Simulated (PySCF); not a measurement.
Someone meant to run CASSCF(2,3)/STO-3G (PySCF) on CH$_{3}$ISe, singlet, at a GFN2-xTB geometry (all electrons, no relativity).

Input for PySCF:
```python
from pyscf import gto, scf, mcscf
import numpy

mol = gto.Mole()
mol.atom = '''
    Se    0.196659    0.892146    0.993914
    I    -0.210618   -0.980985   -0.572483
    C     0.479652    2.317741   -0.310219
    H     0.673904    3.220091    0.264249
    H    -0.413742    2.448918   -0.917745
    H     1.338295    2.083804   -0.936679
'''
mol.basis = 'sto-3g'
mol.charge = 0
mol.spin = 0
mol.verbose = 4
mol.build()

mf = scf.RHF(mol)
mf.kernel()
mc = mcscf.CASSCF(mf, 3, 3)
mc.fix_spin_(ss=0.0)
mc.kernel()
occ = numpy.linalg.eigvalsh(mc.fcisolver.make_rdm1(mc.ci, mc.ncas, mc.nelecas))[::-1]
ss = mc.fcisolver.spin_square(mc.ci, mc.ncas, mc.nelecas)[0]
print('natural occupations', occ.round(4), ' <S^2>', round(ss, 4))
```

What the program printed (banner, timings and long lists left out):

```
******** <class 'pyscf.scf.hf.RHF'> ********
method = RHF
initial guess = minao
damping factor = 0
level_shift factor = 0
DIIS = <class 'pyscf.scf.diis.CDIIS'>
diis_start_cycle = 1
diis_space = 8
diis_damp = 0
SCF conv_tol = 1e-09
SCF conv_tol_grad = None
SCF max_cycles = 50
direct_scf = True
direct_scf_tol = 1e-13
Set gradient conv threshold to 3.16228e-05
Initial guess from minao.
init E= -9237.88409685348
  HOMO = -0.57826091862918  LUMO = -0.40069391974152  gap/eV = 4.83184
cycle= 1 E= -9263.34930910865  delta_E= -25.5  |g|= 0.363  |ddm|=  3.1
  HOMO = -0.205638564617266  LUMO = 0.23205079790122  gap/eV = 11.91013
cycle= 2 E= -9263.41788085701  delta_E= -0.0686  |g|= 0.113  |ddm|= 0.803
  HOMO = -0.23516478517582  LUMO = 0.204188174362427  gap/eV = 11.95540
cycle= 3 E= -9263.42299391578  delta_E= -0.00511  |g|= 0.0274  |ddm|= 0.19
  HOMO = -0.243177911763906  LUMO = 0.196586770743327  gap/eV = 11.96661
cycle= 4 E= -9263.42358849594  delta_E= -0.000595  |g|= 0.00539  |ddm|= 0.0787
  HOMO = -0.243755945315324  LUMO = 0.195410632638067  gap/eV = 11.95033
cycle= 5 E= -9263.42361129908  delta_E= -2.28e-05  |g|= 0.000673  |ddm|= 0.0169
  HOMO = -0.243919890549383  LUMO = 0.195254227246707  gap/eV = 11.95054
cycle= 6 E= -9263.42361170676  delta_E= -4.08e-07  |g|= 9.1e-05  |ddm|= 0.00226
  HOMO = -0.243913478850437  LUMO = 0.195256510024946  gap/eV = 11.95042
cycle= 7 E= -9263.42361171942  delta_E= -1.27e-08  |g|= 2.84e-05  |ddm|= 0.000489
  HOMO = -0.243915712858574  LUMO = 0.195254839628769  gap/eV = 11.95044
cycle= 8 E= -9263.42361172086  delta_E= -1.44e-09  |g|= 3.74e-06  |ddm|= 0.000222
  HOMO = -0.243915107699522  LUMO = 0.195255715754469  gap/eV = 11.95045
cycle= 9 E= -9263.42361172089  delta_E= -2.91e-11  |g|= 4.88e-07  |ddm|= 2.56e-05
  HOMO = -0.243915124509948  LUMO = 0.195255671393032  gap/eV = 11.95045
Extra cycle  E= -9263.4236117209  delta_E= -1.09e-11  |g|= 2.02e-07  |ddm|= 1.56e-06
converged SCF energy = -9263.4236117209
Traceback (most recent call last):
  File "input.py", line 23, in <module>
  File "site-packages/pyscf/mcscf/mc1step.py", line 870, in kernel
  File "site-packages/pyscf/mcscf/casci.py", line 875, in check_sanity
  File "site-packages/pyscf/mcscf/casci.py", line 825, in ncore
AssertionError
```

### Question
Diagnose this run.

### Answer
The active electrons leave an odd number for the core. The run stops with an error: `AssertionError`. Mend: 2 active electrons.
```diff
 mf.kernel()
-mc = mcscf.CASSCF(mf, 3, 3)
+mc = mcscf.CASSCF(mf, 3, 2)
 mc.fix_spin_(ss=0.0)
```
The mended run converges to -9263.44106 Eh.
